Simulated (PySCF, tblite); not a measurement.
Isomers of C6H13NO2Si. Method: GFN2-xTB as coded in tblite; computed harmonic values from a numerical Hessian at the method's own geometry, unscaled. This tight-binding method is rough: wavenumbers can miss measured ones by several per cent, in bad cases by 10 to 20. Modes of hydrogen on silicon can be 10 to 20 % off. One conformer each.

Electronic energies: PBE0/pcSseg-1 single points on the GFN2-xTB geometries (PySCF, gas phase).

| SMILES | electronic energy, lowest = 0 (kcal/mol) |
| --- | --- |
| CC(=O)N[SiH]1CCOCC1 | 0.0 |
| [H]/N=C/C(C)(C)[SiH2]C(=O)OC | 42.7 |
| CCC[C@@H]1C[Si@H](C(N)=O)O1 | 8.1 |
| CC(C)[C@@H]1C[Si@@H](C(N)=O)O1 | 7.3 |
| C=C(O[SiH2]O)N1CCCC1 | 1.9 |

How do GFN2-xTB zero-point energies change the relative energies?

| SMILES | ZPE (kcal/mol) | of it from modes above 1550 cm⁻¹ | electronic (kcal/mol) | with ZPE, lowest = 0 (kcal/mol) | lowest mode (cm⁻¹) | rings |
| --- | --- | --- | --- | --- | --- | --- |
| CC(=O)N[SiH]1CCOCC1 | 116.8 | 57.4 | 0.0 | 0.0 | 59 | 1 |
| C=C(O[SiH2]O)N1CCCC1 | 115.0 | 57.1 | 1.9 | 0.1 | 40 | 1 |
| CC(C)[C@@H]1C[Si@@H](C(N)=O)O1 | 116.5 | 58.8 | 7.3 | 7.0 | 38 | 1 |
| CCC[C@@H]1C[Si@H](C(N)=O)O1 | 116.8 | 58.6 | 8.1 | 8.1 | 33 | 1 |
| [H]/N=C/C(C)(C)[SiH2]C(=O)OC | 112.6 | 59.1 | 42.7 | 38.5 | 15i | 0 |

The zero-point energies span 4.2 kcal/mol, from `[H]/N=C/C(C)(C)[SiH2]C(=O)OC` to `CC(=O)N[SiH]1CCOCC1`. Slightly imaginary modes are left out of the zero-point energy: `[H]/N=C/C(C)(C)[SiH2]C(=O)OC` 14.6i cm⁻¹. The order is unchanged.

And how do the electronic energies of GFN2-xTB itself compare?

`CC(=O)N[SiH]1CCOCC1` 45.6; `C=C(O[SiH2]O)N1CCCC1` 0.0; `CC(C)[C@@H]1C[Si@@H](C(N)=O)O1` 54.8; `CCC[C@@H]1C[Si@H](C(N)=O)O1` 56.0; `[H]/N=C/C(C)(C)[SiH2]C(=O)OC` 93.2 kcal/mol, lowest = 0. Against the energies above, taken from the same isomer `CC(=O)N[SiH]1CCOCC1`, the largest difference is 47.5 kcal/mol.

What do entropy and thermal enthalpy add at 298.15 K and 1 bar (rigid rotor, harmonic oscillator, one conformer each)?

```json
{"SMILES": "CC(=O)N[SiH]1CCOCC1", "point group": "C1", "symmetry number": "1", "S (cal/(mol K))": "107.3", "H − H(0) (kcal/mol)": "8.01", "ZPE + H − H(0) − TS (kcal/mol)": "92.8"}
{"SMILES": "C=C(O[SiH2]O)N1CCCC1", "point group": "C1", "symmetry number": "1", "S (cal/(mol K))": "110.2", "H − H(0) (kcal/mol)": "8.22", "ZPE + H − H(0) − TS (kcal/mol)": "90.3"}
{"SMILES": "CC(C)[C@@H]1C[Si@@H](C(N)=O)O1", "point group": "C1", "symmetry number": "1", "S (cal/(mol K))": "111.0", "H − H(0) (kcal/mol)": "8.44", "ZPE + H − H(0) − TS (kcal/mol)": "91.8"}
{"SMILES": "CCC[C@@H]1C[Si@H](C(N)=O)O1", "point group": "C1", "symmetry number": "1", "S (cal/(mol K))": "112.2", "H − H(0) (kcal/mol)": "8.40", "ZPE + H − H(0) − TS (kcal/mol)": "91.7"}
```

Not tabulated: `[H]/N=C/C(C)(C)[SiH2]C(=O)OC` (lowest mode only 15i cm⁻¹).

Wall times with 23 atoms in the input: PBE0/pcSseg-1 NMR shielding in PySCF (5 runs), 65 s to 3.8 min each. They ran on one thread of various Arm Neoverse and Intel Xeon processors. The hosts were shared with other jobs, which can slow a run.
